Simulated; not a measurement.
Q: Name a neutral molecule of As, C, Si and H with LUMO energy (ωB97M-V/def2-TZVPP) between 1.80 and 2.10 eV and LUMO energy (PBE0/def2-TZVPP) between 0.10 and 0.40 eV (PBE0-D4/def2-TZVP geometry).

A: `[SiH3]CC[AsH2]` (1.85 eV, 0.20 eV); `C[SiH2][AsH2]` (1.94 eV, 0.27 eV); `C[AsH]C[SiH3]` (1.85 eV, 0.27 eV); `C[SiH2]C[AsH2]` (1.91 eV, 0.27 eV). Other molecules can fit too; these were computed, each in one conformer that needn't be the lowest.

Wall-clock times of runs on species here: PBE0-D4/def2-TZVP vibrational analysis (2 runs), 2.7 to 3.7 min each. They ran on 2 to 4 threads of Arm Neoverse V2 or virtual AMD Turin. Shared hosts; development build.
